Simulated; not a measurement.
CH6AlFSi2, SMILES `FC[SiH]1[AlH][SiH2]1`. Charge 0, multiplicity 1.

Cartesian coordinates in Å:
```
F -1.032 -0.279 2.681
C -1.490 -0.173 1.375
Si -0.109 -0.555 0.121
Al 0.408 -0.266 -2.219
Si 1.704 0.775 -0.481
H -2.322 -0.874 1.246
H -1.871 0.842 1.225
H 0.412 -1.944 0.326
H 0.107 -0.532 -3.753
H 3.068 0.854 0.110
H 1.125 2.152 -0.632
```

Problem. List the harmonic frequencies (cm⁻¹, unscaled) at PBE0-D4/def2-TZVP. (Best estimate.)

Solution. Computed: 55, 77, 99, 216, 241, 292, 345, 385, 433, 444, 519, 583, 588, 670, 710, 839, 892, 1052, 1245, 1302, 1457, 1916, 2142, 2157, 2200, 3042, 3100.

Problem. Is this a minimum?

Solution. Yes, all 27 modes are real.

Problem. Give the ideal-gas thermochemistry at 298.15 K and 1 bar (rigid rotor, harmonic oscillator; point group C1, symmetry number 1).

Solution. Zero-point energy 161.5 kJ/mol; H(298) − E = 187.2 kJ/mol; entropy 387.5 J/(mol·K), of which translation 168.6, rotation 119.0, vibration 99.9; G(298) − E = 71.7 kJ/mol. Modes under 100 cm⁻¹ are hindered rotations or soft bends, so the harmonic entropy is rough.

Problem. And at 400, 500, 600, 800 and 1000 K?

Solution. 
```csv
T (K),H − E (kJ/mol),S (J/mol/K),G − E (kJ/mol)
400,201.9,429.7,30.0
500,218.1,465.8,-14.8
600,235.7,497.9,-63.0
800,274.2,553.1,-168.3
1000,315.8,599.5,-283.7
```

Wall-clock times of runs on this molecule (11 atoms): PBE0-D4/def2-TZVP relaxation, 2.4 min; PBE0-D4/def2-TZVP vibrational analysis, 7.6 min. They ran on 4 threads of Arm Neoverse N1 (where recorded). Some hosts were shared, so the times are rough. The program was a development build.
